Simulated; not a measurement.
All-electron atom: Ac XVIII in [Xe] 4f14 5d4.

All-electron calculation, Dirac Kohn-Sham, exchange-only PBE, spin-unpolarised, spherical densities, finite nucleus; open shells fill j = l - 1/2 first; Fermi nuclear charge, rms radius 5.6697 fm. Program: a radial shooting solver on a logarithmic mesh with Libxc functionals.

Energy parts (hartree):
part                   energy
total             -25674.1465
kinetic            30906.2454
electron-nucleus  -64900.6700
Hartree             8753.4503
exchange            -433.1721

Orbitals (lengths in bohr, moments of r in powers of bohr):
orbital  occ.  eigenvalue (hartree)      <r^2>      <r>       <r^4>
1s1/2       2             -3935.690  0.0002874  0.01434   2.337e-07
2s1/2       2             -735.9061   0.004257  0.05945  0.00003223
2p1/2       2             -709.8829   0.002950  0.04832  0.00001858
2p3/2       4             -590.4452   0.004119  0.05814  0.00003333
3s1/2       2             -192.5242    0.02751   0.1546    0.001148
3p1/2       2             -180.5850    0.02477   0.1454   0.0009782
3p3/2       4             -153.2912    0.03094   0.1632    0.001499
3d3/2       4             -133.9540    0.02331   0.1410   0.0009571
3d5/2       6             -128.3175    0.02496   0.1462    0.001083
4s1/2       2             -56.71154     0.1283   0.3370     0.02362
4p1/2       2             -51.36019     0.1284   0.3358     0.02421
4p3/2       4             -44.33335     0.1565   0.3712     0.03574
4d3/2       4             -35.68421     0.1571   0.3692     0.03810
4d5/2       6             -34.37534     0.1661   0.3799     0.04248
4f5/2       6             -23.03412     0.1620   0.3717     0.04687
4f7/2       8             -22.70081     0.1665   0.3770     0.04936
5s1/2       2             -20.87504     0.5360   0.6934      0.3964
5p1/2       2             -18.77981     0.5766   0.7180      0.4639
5p3/2       4             -17.01436     0.6839   0.7825      0.6487
5d3/2       4             -13.80089     0.8085   0.8482      0.9274
5d5/2       0             -13.50312     0.8444   0.8671       1.009

The highest occupied level is 5d3/2 at -375.54 eV. For comparison, the ionisation energy in NIST's Atomic Spectra Database is 390 eV (theoretical). In exact Kohn-Sham theory the highest level is minus the ionisation energy, but local and semilocal functionals leave it too shallow, through self-interaction and a potential that decays too fast; potentials with the right tail come closer.

Beside tabulated values, note that spin-unpolarised runs miss the spin-polarisation part of the exchange energy of open shells.

The calculation behind this took 0.14 s of wall time on one thread (processor not recorded).
